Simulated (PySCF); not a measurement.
CH7NOSi2, SMILES C1N[SiH2]O[SiH2]1. Atoms are numbered in the order given.

```xyz
12

C      1.2867    -0.8738    -0.1738
N      1.3123     0.5209     0.2425
Si    -0.1879     1.2924     0.6403
O     -1.2504     0.1763    -0.0133
Si    -0.5302    -1.1863    -0.6729
H      1.9515    -1.0543    -1.0384
H      1.6010    -1.5784     0.6221
H      2.2254     0.9063     0.4514
H     -0.3232     2.6370     0.0063
H     -0.4801     1.4418     2.0997
H     -0.7246    -1.2196    -2.1525
H     -1.0991    -2.4312    -0.0803
```

Geometry: PBE0-D3(BJ)/def2-SVP. The structure was generated by enumeration, and PubChem lists no compound with its InChIKey, so it may never have been made. The values are those of a single conformer.

The numbers are results of PBE/def2-TZVP in PySCF, not measurements.

ESP charges are fitted to the potential on shells at 1.4 to 2.0 van der Waals radii. Atomic charges (e):

| atom | IAO | Löwdin | Mulliken | ESP fit | meta-Löwdin |
|---|---|---|---|---|---|
| C1 | -0.45 | -0.44 | -0.23 | -0.14 | -0.36 |
| N2 | -0.68 | -0.10 | -0.38 | -0.53 | -0.57 |
| Si3 | 1.07 | 0.08 | 0.41 | 0.51 | 0.91 |
| O4 | -0.85 | 0.00 | -0.38 | -0.36 | -0.78 |
| Si5 | 0.96 | 0.20 | 0.35 | 0.42 | 0.81 |
| H6 | 0.15 | 0.13 | 0.11 | 0.08 | 0.12 |
| H7 | 0.13 | 0.12 | 0.11 | 0.07 | 0.11 |
| H8 | 0.27 | 0.16 | 0.20 | 0.31 | 0.23 |
| H9 | -0.15 | -0.04 | -0.05 | -0.10 | -0.12 |
| H10 | -0.17 | -0.05 | -0.06 | -0.10 | -0.13 |
| H11 | -0.14 | -0.04 | -0.04 | -0.08 | -0.11 |
| H12 | -0.13 | -0.04 | -0.04 | -0.08 | -0.10 |

Computed Mayer and Wiberg (Löwdin basis) orders of the bonds:
```
bond     Mayer  Wiberg
-------  -----  ------
C1–N2     1.00    1.38
N2–Si3    1.17    1.41
Si3–O4    1.14    1.52
C1–Si5    0.99    1.10
O4–Si5    1.16    1.52
C1–H6     0.94    0.87
C1–H7     0.93    0.88
N2–H8     0.91    0.90
Si3–H9    0.92    0.94
Si3–H10   0.90    0.93
Si5–H11   0.93    0.93
Si5–H12   0.93    0.93
```
